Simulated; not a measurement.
A nudged elastic band was laid between two geometries of AlCl2H4N (8 atoms, charge 0, multiplicity 1).

Level of theory: RKS PBE0-D4/def2-SVP.

```
movable images  : 9
climbing image  : yes
spring          : 5.0 eV/Å²
optimiser       : quadratic models (default)
start path      : through a guess of the saddle point
force threshold : 0.05 eV/Å
iteration limit : 60
end points      : relaxed
```

First end point:

```xyz
8
Properties=species:S:1:pos:R:3
Al 0.008 -0.051 0.211
H -0.176 0.858 1.493
Cl 1.916 -0.037 -0.756
Cl -1.666 -0.273 -1.103
N 0.063 -1.954 0.942
H -0.688 -2.502 0.517
H 0.954 -2.388 0.692
H -0.042 -2.001 1.957
```

Last end point:

```xyz
8
Properties=species:S:1:pos:R:3
Al 0.086 -0.733 -0.170
H -0.153 0.492 1.828
Cl 1.861 0.335 -0.500
Cl -1.723 0.061 -0.872
N 0.141 -2.382 0.440
H -0.662 -2.997 0.501
H 0.991 -2.877 0.685
H -0.172 -0.244 2.043
```

Which bonds break or form, and what moves?

Bonds broken: Al1–H2, N5–H8. Bonds formed: H2–H8. AlCl2H4N becomes AlCl2H2N + H2.

What energy profile does the band end with?

The run converged. The highest image is number 6 of 0 to 10, 1.55 eV above the first end and 0.59 eV above the last; the last end lies 0.96 eV above the first. A vibrational analysis at the climbing image gives one clearly imaginary mode, 1117i cm⁻¹: a first-order saddle point. The orbitals stay closed-shell, which can raise the energy where a bond breaks towards radicals; this wasn't checked here.

```
image  path coordinate (Å)  energy (eV)  Al1–H2 (Å)  N5–H8 (Å)  H2–H8 (Å)
    0                 0.00         0.00        1.58       1.02       2.90
    1                 0.29         0.03        1.58       1.02       2.60
    2                 0.58         0.13        1.59       1.02       2.29
    3                 0.87         0.30        1.59       1.02       1.97
    4                 1.16         0.59        1.62       1.05       1.63
    5                 1.45         1.17        1.70       1.18       1.29
    6                 1.74         1.55        1.80       1.45       0.99
    7                 2.06         1.32        1.97       1.79       0.83
    8                 2.38         1.08        2.17       2.12       0.78
    9                 2.70         0.98        2.31       2.43       0.77
   10                 3.02         0.96        2.36       2.69       0.77
```

What is the geometry of the highest image?


```xyz
8
Properties=species:S:1:pos:R:3
Al 0.057 -0.418 -0.050
H -0.155 0.069 1.666
Cl 1.922 0.292 -0.707
Cl -1.710 0.042 -1.088
N 0.084 -2.080 0.806
H -0.695 -2.734 0.743
H 0.955 -2.595 0.925
H -0.089 -0.922 1.659
```

What are the harmonic wavenumbers there?

1117i, 136, 143, 247, 270, 435, 497, 583, 638, 731, 742, 980, 1437, 1505, 1850, 1914, 3556, 3660 cm⁻¹.

The run took 3.4 min on 2 threads of Arm Neoverse V1, on a shared host, peak memory 0.18 GiB.
